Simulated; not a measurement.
The numbers below are computed, except where a source is named.
He+, configuration 1s1.

Code: a radial shooting solver on a logarithmic mesh with Libxc functionals. Model: non-relativistic Kohn-Sham, r2SCAN, spin-unpolarised, spherical densities, point nucleus; meta-GGA in the generalised Kohn-Sham scheme; without spin polarisation the odd electron is poorly described.

Energy parts (Ry):
total: -3.77938
kinetic: 3.74891
electron-nucleus: -7.74344
Hartree: 1.20140
exchange-correlation: -0.98625

Orbitals (lengths in bohr, moments of r in powers of bohr; <r^-3> diverges for s and p1/2):
| orbital | occ. | eigenvalue (Ry) | <r^-3> |
|---|---|---|---|
| 1s | 1 | -2.90687 | - |

The highest occupied level is 1s at -39.550 eV. Virial ratio -V/T = 2.00813. The electron density at the nucleus is 2.397 e/bohr^3.

Time and hardware: the calculation behind this needed 0.03 s of wall time on one thread (processor not recorded).
